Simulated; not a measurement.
Program: an electronic-structure code. Geometries: PBE0-D4/def2-TZVP. ΔE: electronic, gas phase. CCSD(T)/CBS adds triple-zeta CCSD(T) − MP2 to the extrapolated MP2 energy (def2 sets, frozen cores). Functionals use def2-TZVPP. B3LYP here is the variant with VWN-RPA as its local correlation; programs differ in this. Each species was taken in one conformer, which may not be the lowest.

`[F][Al]([F])[SiH3]` + `O[Si]1(S)C[SiH2]1` → `[OH][Al]([F])[SiH3]` + `F[Si]1(S)C[SiH2]1`  (redistribution)

```
             level  ΔE (kJ/mol)  difference from CCSD(T)/CBS
            PBE-D4         11.3                         -0.4
         r2SCAN-D4         10.2                         -1.5
           PBE0-D4         11.4                         -0.3
          B3LYP-D4         10.1                         -1.6
           ωB97X-V          9.2                         -2.5
           ωB97M-V          9.4                         -2.3
            B2PLYP          9.6                         -2.1
               PBE         10.1                         -1.6
            r2SCAN          9.8                         -1.9
              PBE0         10.4                         -1.3
             B3LYP          8.3                         -3.4
     HF/def2-TZVPP          8.2                         -3.5
    MP2/def2-TZVPP         12.5                          0.8
SCS-MP2/def2-TZVPP         11.1                         -0.6
   CCSD/def2-TZVPP         10.4                         -1.3
CCSD(T)/def2-TZVPP         11.0                         -0.7
     HF/def2-QZVPP          9.1                         -2.6
    MP2/def2-QZVPP         13.2                          1.5
SCS-MP2/def2-QZVPP         11.9                          0.2
      HF/CBS(def2)          9.3                         -2.4
     MP2/CBS(def2)         13.1                          1.4
    CCSD/CBS(def2)         11.0                         -0.7
       CCSD(T)/CBS         11.7                            0
```

Largest T1 diagnostic among the species: 0.014.

CCSD(T)/CBS has its own doubt, a few kJ/mol and more with outer-core shells, so smaller differences from it don't rank the levels.

Wall-clock times of runs on species here (7 to 11 atoms): PBE-D4/def2-TZVPP single point (4 runs), 2.1 to 3 s each; B3LYP-D4/def2-TZVPP single point (4 runs), 3.5 to 6.5 s each; wB97X-V/def2-TZVPP single point (4 runs), 8 to 10 s each; wB97M-V/def2-TZVPP single point (4 runs), 11 to 14 s each; PBE0-D4/def2-TZVP relaxation (4 runs), 18 s to 2.3 min each; CCSD(T)/def2-TZVPP single point (4 runs), 50 s to 3 min each. They ran on 2 to 4 threads of Arm Neoverse V1 or Arm Neoverse V2 (where recorded). Some hosts were shared, so the times are rough. The program was a development build.
